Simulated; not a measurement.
Results of a calculation; reference values are marked as such.
Hs I, configuration [Rn] 5f14 6d6 7s2. Level of theory: Dirac Kohn-Sham, PBE, spin-unpolarised, spherical densities, point nucleus; open shells fill j = l - 1/2 first (a radial shooting solver on a logarithmic mesh with Libxc functionals).

Spin-orbit splittings of the eigenvalues, e(l+1/2) - e(l-1/2), with zeta = 2 splitting/(2l+1) and mean radii in bohr:

shell  occ.  splitting (eV)  zeta (eV)  <r> j=l-1/2  <r> j=l+1/2
2p        6            8867       5911      0.03382      0.04655
3p        6            2127       1418       0.1055       0.1282
3d       10           378.1      151.2       0.1095       0.1158
4p        6           596.9      398.0       0.2403       0.2823
4d       10           99.56      39.82       0.2742       0.2856
4f       14           28.82      8.234       0.2655       0.2709
5p        6           165.4      110.2       0.4978       0.5825
5d       10           23.74      9.494       0.6226       0.6492
5f       14           4.480      1.280       0.7942       0.8150
6p        6           30.49      20.32        1.113        1.368
6d        6           1.866     0.7465        2.005        2.213

The calculation behind this took 0.26 s on one thread (processor not recorded).
